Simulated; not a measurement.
System: NH$_{4}$, charge 0, multiplicity 2. SMILES: N.[H]
Structure (B3LYP-D3(BJ)/def2-TZVP minimum search):
```
N
H 1 1.0127
H 1 1.0127 2 108.29
H 1 1.0127 2 108.29 3 -117.21
H 3 2.3974 1 87.35 2 -58.60
```
Charge 0, spin multiplicity 2.

Atomisation energy built up term by term with the program (kcal/mol; UHF references for open shells; valence terms freeze the core; atomic spin-orbit terms are left out). CBS(X,Y): correlation extrapolated as X^-3; Hartree-Fock from the larger set.

```csv
term,basis,kcal/mol
Hartree-Fock,def2-QZVPPD,198.28
CCSD correlation,"CBS(def2-TZVPPD,def2-QZVPPD)",94.50
(T),"CBS(def2-TZVPPD,def2-QZVPPD)",4.15
CCSDT - CCSD(T),cc-pVDZ,0.11
(Q),cc-pVDZ,0.20
core correlation,cc-pwCVTZ,0.72
scalar relativity (X2C),cc-pVTZ-DK against cc-pVTZ,-0.26
sum: De,,297.7
```

(T) makes 1.4 % of the CCSD(T) atomisation energy; under 5 % is typical of single-reference molecules.
